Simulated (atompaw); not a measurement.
## Scattering properties, PAW (atompaw) potential for Ta (Z = 73)

atompaw 4.2.0.5 input, output lines left out:

```
Ta 73
GGA-PBE scalarrelativistic loggrid 2001 logderivrange -7 5 301
6 6 5 4 0 0
6 1 0
5 2 3
0 0 0
c
c
c
c
v
v
c
c
c
v
v
c
c
v
v
3
2.50 2.20 2.30 1.45
n
n
y
2.6
n
y
-1.1
n
custom polynom2 7 10 vanderbiltortho sinc
4 0 troulliermartins
1.20
2.50
2.35
2.50
2.50
2.50
1.00
1.00
```

The phase is arctan(r·u′/u) with u = r·R(r), unwrapped; energies in Ry, scanned from -7 to 5 Ry. A pole is an energy at which the radial function vanishes at the test radius. The pseudo phase is shifted by a multiple of π to meet the all-electron one at the reference energy, and phase errors are pseudo minus all-electron; the curves can meet again beyond the range given. Levels narrower than the energy grid can be missing from the lists of poles. n/a: not evaluated, since a narrow level or a reset projector energy made the automatic matching unsafe.

**Question.** For each channel, where are the poles, and over which energies does the pseudopotential scatter like the atom?

**Answer.**

```tsv
channel	radius (bohr)	reference energy (Ry)	poles, all-electron	poles, pseudo	unbroken range about the reference energy with phases within 0.05 rad	phase error 1 Ry above the reference energy (rad)
s	2.51	-0.40	-5.32, 2.98	-5.32, 2.04	below 1.2	-0.035
p	2.51	-0.10	-2.73, 4.83	-2.74, 3.41	below 0.8	-0.060
d	2.51	-0.26	0.60	0.60	the whole range	+0.001
f	2.51	-1.82	4.31	4.40	n/a	n/a
```

A Bessel basis up to 400 Ry misses an occupied level by 1.92 Ry, so cutoffs and ghosts were not judged.

Phases in the d channel:

```json
{"E (Ry)": "-7.00", "all-electron": "1.417", "pseudo": "1.419"}
{"E (Ry)": "-6.76", "all-electron": "1.414", "pseudo": "1.416"}
{"E (Ry)": "-6.52", "all-electron": "1.411", "pseudo": "1.413"}
{"E (Ry)": "-6.28", "all-electron": "1.408", "pseudo": "1.410"}
{"E (Ry)": "-6.04", "all-electron": "1.405", "pseudo": "1.407"}
{"E (Ry)": "-5.80", "all-electron": "1.401", "pseudo": "1.403"}
{"E (Ry)": "-5.56", "all-electron": "1.397", "pseudo": "1.399"}
{"E (Ry)": "-5.32", "all-electron": "1.393", "pseudo": "1.395"}
{"E (Ry)": "-5.08", "all-electron": "1.389", "pseudo": "1.391"}
{"E (Ry)": "-4.84", "all-electron": "1.384", "pseudo": "1.386"}
{"E (Ry)": "-4.60", "all-electron": "1.378", "pseudo": "1.380"}
{"E (Ry)": "-4.36", "all-electron": "1.373", "pseudo": "1.375"}
{"E (Ry)": "-4.12", "all-electron": "1.366", "pseudo": "1.368"}
{"E (Ry)": "-3.88", "all-electron": "1.359", "pseudo": "1.361"}
{"E (Ry)": "-3.64", "all-electron": "1.351", "pseudo": "1.353"}
{"E (Ry)": "-3.40", "all-electron": "1.342", "pseudo": "1.344"}
{"E (Ry)": "-3.16", "all-electron": "1.332", "pseudo": "1.334"}
{"E (Ry)": "-2.92", "all-electron": "1.320", "pseudo": "1.322"}
{"E (Ry)": "-2.68", "all-electron": "1.306", "pseudo": "1.308"}
{"E (Ry)": "-2.44", "all-electron": "1.290", "pseudo": "1.292"}
{"E (Ry)": "-2.20", "all-electron": "1.269", "pseudo": "1.272"}
{"E (Ry)": "-1.96", "all-electron": "1.244", "pseudo": "1.246"}
{"E (Ry)": "-1.72", "all-electron": "1.210", "pseudo": "1.212"}
{"E (Ry)": "-1.48", "all-electron": "1.163", "pseudo": "1.165"}
{"E (Ry)": "-1.24", "all-electron": "1.092", "pseudo": "1.095"}
{"E (Ry)": "-1.00", "all-electron": "0.972", "pseudo": "0.975"}
{"E (Ry)": "-0.76", "all-electron": "0.731", "pseudo": "0.734"}
{"E (Ry)": "-0.52", "all-electron": "0.150", "pseudo": "0.152"}
{"E (Ry)": "-0.28", "all-electron": "-0.740", "pseudo": "-0.740"}
{"E (Ry)": "-0.04", "all-electron": "-1.209", "pseudo": "-1.209"}
{"E (Ry)": "0.20", "all-electron": "-1.412", "pseudo": "-1.411"}
{"E (Ry)": "0.44", "all-electron": "-1.521", "pseudo": "-1.520"}
{"E (Ry)": "0.68", "all-electron": "-1.591", "pseudo": "-1.590"}
{"E (Ry)": "0.92", "all-electron": "-1.644", "pseudo": "-1.643"}
{"E (Ry)": "1.16", "all-electron": "-1.688", "pseudo": "-1.686"}
{"E (Ry)": "1.40", "all-electron": "-1.727", "pseudo": "-1.726"}
{"E (Ry)": "1.64", "all-electron": "-1.766", "pseudo": "-1.765"}
{"E (Ry)": "1.88", "all-electron": "-1.808", "pseudo": "-1.807"}
{"E (Ry)": "2.12", "all-electron": "-1.855", "pseudo": "-1.854"}
{"E (Ry)": "2.36", "all-electron": "-1.911", "pseudo": "-1.911"}
{"E (Ry)": "2.60", "all-electron": "-1.985", "pseudo": "-1.985"}
{"E (Ry)": "2.84", "all-electron": "-2.086", "pseudo": "-2.086"}
{"E (Ry)": "3.08", "all-electron": "-2.236", "pseudo": "-2.234"}
{"E (Ry)": "3.32", "all-electron": "-2.476", "pseudo": "-2.469"}
{"E (Ry)": "3.56", "all-electron": "-2.861", "pseudo": "-2.839"}
{"E (Ry)": "3.80", "all-electron": "-3.363", "pseudo": "-3.323"}
{"E (Ry)": "4.04", "all-electron": "-3.793", "pseudo": "-3.751"}
{"E (Ry)": "4.28", "all-electron": "-4.070", "pseudo": "-4.034"}
{"E (Ry)": "4.52", "all-electron": "-4.240", "pseudo": "-4.209"}
{"E (Ry)": "4.76", "all-electron": "-4.350", "pseudo": "-4.323"}
{"E (Ry)": "5.00", "all-electron": "-4.426", "pseudo": "-4.402"}
```

Cost: the atompaw run behind this took 25 s of wall time on one thread (processor not recorded).
